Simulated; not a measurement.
Reactions of CH₆OSiSn, SMILES `O=[C]([SiH3])[SnH3]`.

Program: an electronic-structure code. Geometries: PBE0-D4/def2-TZVP. ΔE: electronic, gas phase. CBS: MP2 limit from def2 TZ/QZ plus the TZ coupled-cluster correction, frozen cores. This one scheme is used for every species. Elements past krypton have def2 core potentials. For Ge, Se, Sn outer-core shells are correlated without core-valence functions, which leaves a few kJ/mol of doubt a bond. Scalar relativity is left out up to krypton. Each species was taken in one conformer, which may not be the lowest.

Task: Order these by ΔE at CCSD(T)/CBS, lowest first. (Best estimate.)
A. `O=[C]([SiH3])[SnH3]` + `OC([SiH3])S` → `[SiH3]OC([SiH3])S` + `O=[CH][SnH3]`
B. `O=[C]([SiH3])[SnH3]` + NH₃ → `NC(=O)[SiH3]` + `[SnH4]`
C. `O=[C]([SiH3])[SnH3]` + `B[SiH](Cl)O[SiH3]` → `B[SiH](Cl)[SnH3]` + `O=C([SiH3])O[SiH3]`
D. `O=[C]([SiH3])[SnH3]` + `C[SiH](C)O[SiH3]` → `C[SiH](C)[SnH3]` + `O=C([SiH3])O[SiH3]`
E. `O=[C]([SiH3])[SnH3]` + `C=CO[Si](Cl)(Cl)Cl` → `Cl[Si](Cl)(Cl)[SnH3]` + `C=COC(=O)[SiH3]`
F. `O=[C]([SiH3])[SnH3]` + `[GeH3][SeH]` → `[SiH3][Se][GeH3]` + `O=[CH][SnH3]`

Result: A (-113.5 kJ/mol), F (-81.1 kJ/mol), B (-58.5 kJ/mol), E (+15.2 kJ/mol), C (+26.9 kJ/mol), D (+35.9 kJ/mol).

Largest T1 diagnostic: 0.016, for `NC(=O)[SiH3]`.

Wall times of runs on species here (4 to 15 atoms): PBE0-D4/def2-TZVP relaxation (17 runs), 2.4 s to 3 min each on 2 to 4 threads, plus one NVIDIA H100 GPU for 3 of the runs; PBE0-D4/def2-TZVP vibrational analysis (10 runs), 7.5 s to 6.9 min each on 2 to 4 threads. They ran on various AMD EPYC, Arm Neoverse and Intel Xeon processors. The hosts and some GPUs were shared with other jobs. The program was a development build.
